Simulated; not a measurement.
`OP[SiH2][GaH2]` + `PS` → `S[PH][GaH2]` + `OP[SiH3]`  (cleavage of the Ga–Si bond)

Program: an electronic-structure code. Geometries: PBE0-D4/def2-TZVP. ΔE: electronic, gas phase. CCSD(T)/CBS adds triple-zeta CCSD(T) − MP2 to the extrapolated MP2 energy (def2 sets, frozen cores). This one scheme is used for every species. DFT in def2-TZVPP. For Ga outer-core shells are correlated without core-valence functions, which leaves a few kJ/mol of doubt a bond. Scalar relativity is left out up to krypton. One conformer a species, not always the lowest. Close contacts that the SMILES don't draw, and that count in the energies: Ga···O 2.19 Å in `OP[SiH2][GaH2]`; Ga···S 2.53 Å in `S[PH][GaH2]`.

Task: Is it downhill or uphill in electronic energy at CCSD(T)/CBS, and by how much? (Best estimate.)

Result: the program gave: Downhill: ΔE = -0.10 eV.

Task: What do these levels give: LDA (SPW92), r2SCAN0-D4, ωB97M-V, CAM-B3LYP, MP2/def2-QZVPP, CCSD/CBS(def2)? (Best estimate.)

Result: The calculation gave: LDA (SPW92) -0.06, r2SCAN0-D4 -0.08, ωB97M-V -0.04, CAM-B3LYP -0.03, MP2/def2-QZVPP -0.14, CCSD/CBS(def2) -0.08 eV.

Task: What do rigid-rotor, harmonic-oscillator terms from PBE0-D4/def2-TZVP frequencies (298.15 K, 1 bar) make of the CCSD(T)/CBS value? (An estimate is asked.)

Result: Computed: ΔZPE = -0.01 eV, ΔH = -0.11 eV, ΔS = 6 J/(mol·K), ΔG = -0.13 eV.

Largest T1 diagnostic among the species: 0.014.

At CCSD(T), def2-SVP lies +0.22 eV from the extrapolated value and def2-TZVPP +0.05 eV. From BLYP to BHLYP (50 % exact exchange), in def2-TZVPP and without D4, ΔE moves by +0.07 eV. Leaving LDA and LC-ωPBE aside and taking each functional with its dispersion term where it has one, the values, not all of them listed here, spread over 0.09 eV, from r2SCAN-D4 to BHLYP-D4. LDA lies +0.05 eV from PBE without D4.

Wall times of runs on species here (5 to 10 atoms): CCSD(T)/def2-SVP single point (4 runs), 0.35 to 8 s each on 2 threads; r2SCAN0-D4/def2-TZVPP single point (4 runs), 2.2 to 7.5 s each on 2 threads; MP2/def2-QZVPP single point (3 runs), 4.2 to 12 s each on 2 threads, plus one NVIDIA H100 GPU for one of the runs; CCSD(T)/def2-QZVPP single point, 47 s on 2 threads. They ran on various AMD EPYC, Arm Neoverse and Intel Xeon processors. The hosts and some GPUs were shared with other jobs. The program was a development build.
